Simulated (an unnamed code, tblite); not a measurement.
Isomers of Si₄O₈ (singlet), found by a short tight-binding search and relaxed with PBE-D4/def2-SVP in the unnamed code.

The xTB rows come from tblite.

Other spin states weren't relaxed.

A:

Cartesian coordinates in Å:
```
Si -0.890 -0.754 1.843
Si -0.430 -1.899 -0.997
Si -0.458 2.117 0.303
Si 1.775 0.534 -1.150
O -0.905 -1.837 0.589
O -0.740 0.728 1.141
O -0.969 -2.833 -2.088
O 0.715 -0.726 -1.157
O 3.255 0.514 -1.556
O 0.916 1.830 -0.577
O -0.968 -1.075 3.342
O -1.301 3.400 0.308
```

B:

```xyz
12

Si   -0.135   -1.552    1.896
Si    1.712    0.884    1.519
Si   -0.294    0.125   -0.634
Si   -1.281    0.542   -2.776
O     1.050   -0.445    2.272
O     0.912    1.020    0.067
O    -1.612    1.040   -1.179
O     0.043   -0.376   -2.218
O     2.826    1.793    2.051
O    -0.607   -2.733    2.752
O    -1.913    0.809   -4.147
O    -0.701   -1.108    0.397
```

Q: Estimate their order by electronic energy at PBE0-D4/def2-TZVP, counted from the lowest.

A: B (0.0) < A (50.3), in kcal/mol.

Q: Do the other levels pick the same lowest one?

A: Not GFN1-xTB, GFN2-xTB. Energies above each level's lowest (kcal/mol):

| level | A | B |
| --- | --- | --- |
| GFN1-xTB | 0.0 | 7.5 |
| GFN2-xTB | 0.0 | 2.7 |
| PBE-D4/def2-TZVP | 46.1 | 0.0 |
| r2SCAN-D4/def2-TZVP | 49.6 | 0.0 |
| PBE0-D4/def2-TZVP | 50.3 | 0.0 |
Point groups (tolerance 0.1 Å): A C2, B C2v. Lower isomers may exist.

Time and hardware: 10 timed runs behind this (inputs of 12 atoms), on 1 to 4 threads of Arm Neoverse V1. Among them: PBE0-D4/def2-TZVP single point in the unnamed code (2 runs), 19 to 20 s each on 4 threads. Each time covers all that its run computed. The hosts were shared, so the times are rough. The unnamed code was a development build.
